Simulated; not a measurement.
`O[SiH](O)O` + `C[SiH](O)CF` → `C[SiH](O)[Si](O)(O)O` + fluoromethane  (formal exchange of groups at the Si–H bond)

Program: an electronic-structure code. Geometries: PBE0-D4/def2-TZVP. ΔE: electronic, gas phase. CBS: MP2 limit from def2 TZ/QZ plus the TZ coupled-cluster correction, frozen cores. This one scheme is used for every species. DFT in def2-TZVPP. B3LYP here is the variant with VWN-RPA as its local correlation; programs differ in this. One conformer a species, not always the lowest.

**Question.** Is it downhill or uphill in electronic energy at CCSD(T)/CBS, and by how much? (Best estimate.)

**Answer.** The calculation gave: Uphill: ΔE = +4.6 kJ/mol.

**Question.** What do these levels give: r2SCAN-D4, B3LYP-D4, ωB97X-V, B2PLYP, PBE, r2SCAN, PBE0, B3LYP, HF/def2-TZVPP, SCS-MP2/def2-TZVPP, MP2/def2-QZVPP, HF/CBS(def2)? (Best estimate.)

**Answer.** The calculation gave: r2SCAN-D4 0.6, B3LYP-D4 -1.7, ωB97X-V 2.5, B2PLYP 6.7, PBE -6.6, r2SCAN 2.3, PBE0 -2.5, B3LYP 5.5, HF/def2-TZVPP 15.7, SCS-MP2/def2-TZVPP 9.3, MP2/def2-QZVPP 8.0, HF/CBS(def2) 16.4 kJ/mol.

Largest T1 diagnostic among the species: 0.012.

In def2-TZVPP, CCSD(T) changes the Hartree–Fock value by −11.0 kJ/mol (the triples alone add −2.2 kJ/mol) and MP2 changes it by −7.8 kJ/mol. The D4 term adds −7.2 kJ/mol with B3LYP and −4.5 kJ/mol with PBE0; it sums over pairs of atoms, weighted by their polarisabilities, and B3LYP, whose exchange is more repulsive, gets the larger term.

Wall times of runs on species here (5 to 15 atoms): PBE0-D4/def2-TZVPP single point (4 runs), 0.55 to 11 s each on 2 to 4 threads, plus one NVIDIA H100 GPU for one of the runs; PBE0-D4/def2-TZVP vibrational analysis (3 runs), 7.5 s to 2.9 min each on 2 to 4 threads. They ran on AMD EPYC 7R13 or Intel Xeon Platinum 8259CL (where recorded). Some hosts and some GPUs were shared, and the program was a development build.
